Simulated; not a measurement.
All-electron atom: Ta LXVIII in [He] 2s2 2p1.5 3d0.5 (fractional occupations, a model configuration).

Method: Dirac Kohn-Sham, RPBE, spin-unpolarised, spherical densities, point nucleus; open shells fill j = l - 1/2 first; computed with a radial shooting solver on a logarithmic mesh with Libxc functionals.

Energy parts (hartree):
| part | energy |
|---|---|
| total | -8249.8220 |
| kinetic | 9815.5129 |
| electron-nucleus | -18311.9019 |
| Hartree | 333.6111 |
| exchange-correlation | -87.0441 |

Orbitals (lengths in bohr, moments of r in powers of bohr; <r^-3> diverges for s and p1/2):
| orbital | occ. | eigenvalue (hartree) | <r^-3> | <1/r> |
|---|---|---|---|---|
| 1s1/2 | 2 | -2749.358 | - | 85.66 |
| 2s1/2 | 2 | -664.5320 | - | 21.63 |
| 2p1/2 | 1.5 | -654.2777 | - | 21.51 |
| 2p3/2 | 0 | -602.8877 | 17160 | 18.22 |
| 3d3/2 | 0.5 | -260.7654 | 999.7 | 7.968 |
| 3d5/2 | 0 | -256.8672 | 847.4 | 7.729 |

The highest occupied level is 3d3/2 at -7095.8 eV. The configuration is held as typed, so some empty levels lie below it. The density falls to 0.001 e/bohr^3 at r = 0.45 bohr. Summed over all electrons, <r^2> = 0.03427 bohr^2, which gives a Langevin (diamagnetic) susceptibility term of -0.0271 x 10^-6 cm^3/mol.

Run on one thread of a shared host, so times are rough (Arm Neoverse V2): 0.04 s of CPU time, 0.04 s wall, 12 iterations on 2476 mesh points.
